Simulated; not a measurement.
Species: V3+. Configuration: [Ar] 3d2. All-electron calculation, non-relativistic Kohn-Sham, LDA (Slater exchange, Perdew-Wang correlation), spin-unpolarised, spherical densities, point nucleus. Program: a radial shooting solver on a logarithmic mesh with Libxc functionals.

Normalised radial functions P(r) = r R(r), r in bohr:

```
   r/bohr * 1s, o 2p, + 3p (the largest magnitude, 3.45, reaches the edge; | marks zero, & curves that meet)
 0.005701                             &       *
 0.008237                             &           *
  0.01181                             &              *
  0.01692                             +o                 *
  0.02426                             +o                     *
  0.03477                             |+o                       *
  0.04983                             | + o                      *
  0.07142                             | +    o                *
   0.1032                             |   +     o      *
   0.1479                             |   +    *   o
    0.212                             |  *+         o
   0.3039                             |*+          o
   0.4356                          +  *       o
   0.6243                      +      *  o
   0.8948                     +       *o
    1.293                       +     &
    1.853                          +  &
    2.656                            +&
    3.807                             &
```

1s: eigenvalue -5347.0 eV, 0 radial nodes, <r> = 0.0672 bohr, 90 % of the charge inside 0.120 bohr. 2p: eigenvalue -536.68 eV, 0 radial nodes, <r> = 0.276 bohr, 90 % of the charge inside 0.452 bohr. 3p: eigenvalue -77.115 eV, 1 radial node at r = 0.349 bohr, <r> = 0.997 bohr, 90 % of the charge inside 1.53 bohr.

Time and hardware: the run behind this took 0.1 s (wall time) on one thread of Intel Xeon Platinum 8259CL. The host was shared with other jobs.
